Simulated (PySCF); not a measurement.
This PySCF input asks for the NMR shieldings of `CC#[N+][B@@H-]([AsH2])CC#N`, C₄H₈AsBN₂; the geometry comes from GFN2-xTB.

```python
import basis_set_exchange as bse
import numpy as np
from pyscf import gto, dft
from pyscf.prop import nmr

atoms = """
C    -2.502632   -1.185530   -0.447908
C    -1.285110   -0.441865   -0.436176
N    -0.310484    0.177056   -0.416458
B     0.937283    0.907278   -0.314405
As    0.532650    2.555883    0.934650
C     2.049164   -0.094859    0.393720
C     2.004618   -1.380087   -0.223336
N     1.888994   -2.401549   -0.732860
H    -2.479652   -1.915506    0.361767
H    -2.608118   -1.713857   -1.396400
H    -3.355089   -0.519604   -0.306436
H     1.248155    1.270860   -1.403661
H    -0.244408    1.756317    1.963901
H    -0.780948    2.892478    0.266404
H     1.847350   -0.224218    1.462745
H     3.050628    0.326147    0.283041
"""
names = dict.fromkeys(["C", "N", "B", "As", "H"], "pcSseg-1")
basis = {el: gto.basis.parse(bse.get_basis(n, elements=[el], fmt="nwchem")) for el, n in names.items()}
mol = gto.M(atom=atoms, basis=basis, charge=0, verbose=0)
mf = dft.RKS(mol, xc="PBE0")
mf.grids.level = 2
mf.grids.alignment = dft.numint.BLKSIZE   # the property module wants whole blocks of grid points
mf.conv_tol = 1e-9
mf.kernel()

calc = nmr.RKS(mf)   # GIAO
C = mf.mo_coeff
Co = C[:, mf.mo_occ > 0]
resp = mf.gen_response(singlet=True, hermi=2)
def vind(x):   # induced exchange potential for any number of trial vectors
    d = np.einsum("pi,xij,qj->xpq", C, 2 * x.reshape(-1, C.shape[1], Co.shape[1]), Co, optimize=True)
    return np.einsum("xpq,pi,qj->xij", resp(d - d.transpose(0, 2, 1)), C, Co, optimize=True).ravel()
mo1, _ = nmr.rhf.solve_mo1(calc, with_cphf=vind)
sigma = calc.kernel(mo1)
for i, s in enumerate(sigma):   # ppm
    w = np.linalg.eigvalsh((s + s.T) / 2)
    print("%2d %-2s iso %8.1f  s11 %8.1f  s22 %8.1f  s33 %8.1f" % (i, mol.atom_pure_symbol(i), w.mean(), *w))
```

**Question.** What does it print?

**Answer.** 
```
 0 C  iso    184.0  s11    174.5  s22    177.0  s33    200.5
 1 C  iso     58.2  s11    -27.0  s22     -8.2  s33    209.7
 2 N  iso     39.8  s11   -128.0  s22    -94.9  s33    342.2
 3 B  iso    132.8  s11    124.3  s22    134.8  s33    139.1
 4 As iso   1725.4  s11   1518.6  s22   1709.5  s33   1948.0
 5 C  iso    179.4  s11    167.5  s22    178.8  s33    191.9
 6 C  iso     58.9  s11    -62.2  s22    -52.6  s33    291.6
 7 N  iso    -19.5  s11   -190.9  s22   -166.8  s33    299.1
 8 H  iso     29.0  s11     24.0  s22     27.3  s33     35.7
 9 H  iso     29.0  s11     23.9  s22     26.6  s33     36.4
10 H  iso     29.2  s11     24.0  s22     27.3  s33     36.2
11 H  iso     29.4  s11     27.3  s22     28.1  s33     32.7
12 H  iso     30.1  s11     24.4  s22     26.1  s33     39.7
13 H  iso     29.5  s11     23.5  s22     25.0  s33     40.1
14 H  iso     30.4  s11     24.9  s22     31.4  s33     34.8
15 H  iso     30.1  s11     24.3  s22     29.1  s33     36.9
```

These numbers come from an equivalent density-fitted implementation of the same equations, which agrees with the script to about 0.01 ppm for H and up to a few tenths of a ppm for heavy atoms, so last digits may differ.

Relativistic effects, spin–orbit coupling among them, are left out; they matter for As and for the light atoms bonded to it.

Size and cost of the density-fitted run: 200 basis functions, 67 s wall time on 1 thread of an Arm Neoverse N1, shared host; peak memory 1 GiB.
